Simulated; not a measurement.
System: sum formula CaO₂H₂, net charge 0, singlet state. SMILES: [OH][Ca][OH]

Atoms: Ca1, O2, O3, H4, H5. Bonds: Ca1-O2, Ca1-O3, O2-H4, O3-H5.

Optimised bond lengths (Å) and angles (degrees) at several levels: SVWN5/def2-TZVP with the program; B3LYP-D3(BJ)/def2-TZVP with the program; wB97X-V/def2-TZVP with the program. The B3LYP-D3(BJ) run started from a bent structure and straightened. The SVWN5 and wB97X-V runs started from the exactly linear (D∞h) form of that geometry, so their angles are held by symmetry and do not show that the linear form is a minimum at those levels.

```csv
coordinate,SVWN5/def2-TZVP,B3LYP-D3(BJ)/def2-TZVP,wB97X-V/def2-TZVP
Ca1-O2,2.006,2.039,2.039
O2-H4,0.965,0.955,0.954
O2-Ca1-O3,180.0,179.9,180.0
Ca1-O2-H4,180.0,180.0,180.0
```
